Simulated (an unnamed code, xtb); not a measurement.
Stretching the Si2–F1 bond in FH3Si (SMILES F[SiH3]) (multiplicity 1 held, fragments rigid). Energies count from the point at 1.606 Å.
Geometry at that point (charge 0, multiplicity 1):
| atom | x (Å) | y (Å) | z (Å) |
|---|---|---|---|
| F | 1.0903 | -0.0171 | -0.1702 |
| Si | -0.4965 | 0.0078 | 0.0775 |
| H | -0.9449 | 1.4151 | 0.0667 |
| H | -0.7705 | -0.6159 | 1.3881 |
| H | -1.1468 | -0.7543 | -1.0080 |

```csv
level,energy at R = 5.140 Å (kcal/mol),cost
GFN2-xTB,113.63,-
R-HF/cc-pV(D+d)Z,225.68,-
U-HF/cc-pV(D+d)Z,105.30,-
R-MP2/cc-pV(D+d)Z,173.08,-
U-MP2/cc-pV(D+d)Z,142.13,-
R-SCS-MP2/cc-pV(D+d)Z,164.74,-
U-SCS-MP2/cc-pV(D+d)Z,139.69,-
U-CCSD/cc-pV(D+d)Z,133.95,-
R-CCSD(T)/cc-pV(D+d)Z,-60.02,-
U-CCSD(T)/cc-pV(D+d)Z,135.04,-
R-CCSDT/cc-pV(D+d)Z,136.10,-
R-CCSDT(Q)/cc-pV(D+d)Z,128.89,-
"CASSCF(6,4)/cc-pV(D+d)Z",119.21,-
"SC-NEVPT2 on CASSCF(6,4)/cc-pV(D+d)Z",137.35,×1
"FIC-NEVPT4(SD) on CASSCF(6,4)/cc-pV(D+d)Z",135.77,×1
"FIC-MRCISD on CASSCF(6,4)/cc-pV(D+d)Z",133.53,-
"FIC-MRCISD+Q on CASSCF(6,4)/cc-pV(D+d)Z",134.58,×1
```

The rows run from -60.02 (R-CCSD(T)/cc-pV(D+d)Z) to 225.68 kcal/mol (R-HF/cc-pV(D+d)Z). In cc-pV(D+d)Z the value moves R-HF 225.68, R-MP2 173.08, R-CCSD(T) -60.02, a shift of -285.70 from R-HF to R-CCSD(T). The negative R-CCSD(T) value is a failure of the method, not the bond's true energy: at this length a single closed-shell reference no longer describes the bond (T1 = 0.21) and the perturbative triples overshoot, so the curve turns over.

Restricted levels (R-, RO-) in cc, def2 and unpolarised 6-31G sets keep to the state of the molecule at rest. U- levels take the lowest unrestricted solution at each point, which mixes spins at long bonds. Active spaces are followed from a long bond inwards. Levels need not reach the same state.

Correlated levels freeze the cores.

Doubts at one or more of the structures used: a restricted determinant that unrestricted orbitals would lower (R-HF/cc-pV(D+d)Z, R-MP2/cc-pV(D+d)Z, R-SCS-MP2/cc-pV(D+d)Z, R-CCSD(T)/cc-pV(D+d)Z, R-CCSDT/cc-pV(D+d)Z, R-CCSDT(Q)/cc-pV(D+d)Z); a spin-contaminated determinant (U-HF/cc-pV(D+d)Z, U-MP2/cc-pV(D+d)Z, U-SCS-MP2/cc-pV(D+d)Z, U-CCSD/cc-pV(D+d)Z, U-CCSD(T)/cc-pV(D+d)Z); other coupled-cluster roots lie near (R-CCSD(T)/cc-pV(D+d)Z, R-CCSDT/cc-pV(D+d)Z, R-CCSDT(Q)/cc-pV(D+d)Z); T1 above 0.05 (R-CCSD(T)/cc-pV(D+d)Z, R-CCSDT/cc-pV(D+d)Z, R-CCSDT(Q)/cc-pV(D+d)Z); active orbitals that take no part (CASSCF(6,4)/cc-pV(D+d)Z, SC-NEVPT2 on CASSCF(6,4)/cc-pV(D+d)Z, FIC-NEVPT4(SD) on CASSCF(6,4)/cc-pV(D+d)Z, FIC-MRCISD on CASSCF(6,4)/cc-pV(D+d)Z, FIC-MRCISD+Q on CASSCF(6,4)/cc-pV(D+d)Z).

The values were computed with the unnamed code (Gaussian basis) for Hartree–Fock, density functionals and correlated methods; xtb for the GFN methods.  The GFN methods have no spin term and hold the electronic entropy of 300 K.

Costs are rough ratios of core time to FIC-NEVPT4(SD) on CASSCF(6,4)/cc-pV(D+d)Z (about 3 s over the structures, on one shared machine); a dash marks a level with no comparable run of its own.

The unnamed code is a first-principles code.
